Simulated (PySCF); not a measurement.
Nd(III) with different ligands

Computed with PySCF 2.14.0, r2SCAN, def2-SVP on the ligands, density fitting, scalar-relativistic core potentials, no spin-orbit coupling, vacuum. The metal has lcecp-1-SVP with ECP49. Each complex is relaxed within the symmetry of a template of the same shape. Distances are means of the shortest metal–ligand contacts, charges and spins Mulliken's; removal energies are rigid, with the ligand's formal charge and no counterpoise, so too large; for an anion taken off a cation in vacuum most of it is the attraction of opposite charges, and multiply charged cations can part far more cheaply with an electron moved from ligand to metal. lcecp potentials hold a fixed number of 4f electrons in the core, out of states, spins and gaps. Ligands: amd formamidinate.

```csv
complex,point group,M–first ligand (Å),charge on M (e),dipole (D),removal of one first-named ligand (eV),unstable modes (below −25 cm⁻¹)
Nd(amd)3,D3,2.477,1.06,0.00,9.01,not given
```

Question: Order these by the energy to remove one first-named ligand, lowest first.
A. Nd(CN)3
B. Nd(NO2)3
C. Nd(CH3)3
D. Nd(HCS2)3
E. Nd(NO3)3

Answer: D (7.78), A (8.55), E (9.02), C (9.17), B (9.46).

Question: What else do they give?

Answer: 
| complex | point group | M–first ligand (Å) | charge on M (e) | dipole (D) | removal of one first-named ligand (eV) | unstable modes (below −25 cm⁻¹) |
| --- | --- | --- | --- | --- | --- | --- |
| Nd(CH3)3 | C3 | 2.422 | 1.04 | 4.64 | 9.17 | not given |
| Nd(CN)3 | D3h | 2.417 | 1.41 | 0.00 | 8.55 | not given |
| Nd(HCS2)3 | D3 | 2.866 | 1.16 | 0.00 | 7.78 | not given |
| Nd(NO2)3 | D3h | 2.411 | 1.28 | 0.00 | 9.46 | not given |
| Nd(NO3)3 | D3 | 2.393 | 1.34 | 0.00 | 9.02 | not given |

Moved off a saddle point of the template and relaxed again: Nd(CH3)3, Nd(amd)3, Nd(NO3)3. One start shape was tried for each, so a minimum needn't be the lowest isomer.

Cost: 18 timed runs behind this (inputs of 7 to 19 atoms) took 2.3 s to 6 min of wall time each (median 84 s), on 2 to 4 threads of various AMD EPYC, Arm Neoverse and Intel Xeon processors. The hosts were shared, so the times are rough.
